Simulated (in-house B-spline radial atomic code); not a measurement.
Successive ionisation energies of oganesson; each step leads to the configuration of the next row (after the last: [Kr] 4d10 4f12). NIST's values go from ground level to ground level; the uncertainty of those that are theory runs from under 0.1 % in few-electron ions to several per cent in heavy many-electron ones. Computed with a radial B-spline atomic code at the basis-set limit: non-relativistic Hartree-Fock, average of the configuration, point nuclei.

For ions that NIST doesn't list, the configuration is carried over from the isoelectronic series.

This level leaves out relativity, spin-orbit splitting included, which matters for heavy ions.

```json
{"ion": "Og52+", "configuration": "[Kr] 4d10 4f14 5s2 5p4", "ionisation energy (eV)": "2307.0", "highest orbital": "5p", "largest mean radius (bohr)": "0.46442"}
{"ion": "Og53+", "configuration": "[Kr] 4d10 4f14 5s2 5p3", "ionisation energy (eV)": "?", "highest orbital": "?", "largest mean radius (bohr)": "?"}
{"ion": "Og54+", "configuration": "[Kr] 4d10 4f14 5s2 5p2", "ionisation energy (eV)": "2406.1", "highest orbital": "5p", "largest mean radius (bohr)": "0.46086"}
{"ion": "Og55+", "configuration": "[Kr] 4d10 4f14 5s2 5p1", "ionisation energy (eV)": "2456.1", "highest orbital": "5p", "largest mean radius (bohr)": "0.4591"}
{"ion": "Og56+", "configuration": "[Kr] 4d10 4f14 5s2", "ionisation energy (eV)": "2592.8", "highest orbital": "5s", "largest mean radius (bohr)": "0.45631"}
{"ion": "Og57+", "configuration": "[Kr] 4d10 4f14 5s1", "ionisation energy (eV)": "?", "highest orbital": "?", "largest mean radius (bohr)": "?"}
{"ion": "Og58+", "configuration": "[Kr] 4d10 4f14", "ionisation energy (eV)": "3770.9", "highest orbital": "4f", "largest mean radius (bohr)": "0.25904"}
{"ion": "Og59+", "configuration": "[Kr] 4d10 4f13", "ionisation energy (eV)": "3871.5", "highest orbital": "4f", "largest mean radius (bohr)": "0.25814"}
```

Q: Fill in the row of Og53+.

A: ionisation energy (eV): 2356.4; highest orbital: 5p; largest mean radius (bohr): 0.46263.

Q: Fill in the row of Og57+.

A: ionisation energy (eV): 2645.7; highest orbital: 5s; largest mean radius (bohr): 0.45446.

Cost: 9 timed runs behind this took 0.05 to 0.23 s of wall time each (median 0.08 s), on one thread (processor not recorded).
